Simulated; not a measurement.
Series: colour centres in nanodiamond models. Gas-phase values, no solvent. Each species was relaxed from one start; no search for lower structures was made at this level. The triplet state was imposed in each case; in bulk diamond the neutral vacancy has a singlet ground state. The SnV cluster is smaller than the other two, so the levels reflect cluster size as well as the defect. In the def2 sets, heavy atoms carry core potentials.

Level of theory: B3LYP-D3(BJ)/def2-SVP // PBE-D3(BJ)/def2-SVP. B3LYP has the VWN-RPA correlation part, as in Gaussian.

```tsv
species	highest occupied spin orbital (eV)
neutral vacancy in C34H36, multiplicity 3	-4.00
OV0 centre in C33OH36, multiplicity 3	-3.03
neutral split-vacancy SnV centre in an H-ended diamond cluster (C24H30Sn), multiplicity 3	(withheld)
```

Question: Fill in the missing entries.

Answer: 
- neutral split-vacancy SnV centre in an H-ended diamond cluster (C24H30Sn), multiplicity 3, highest occupied spin orbital (eV): -4.32
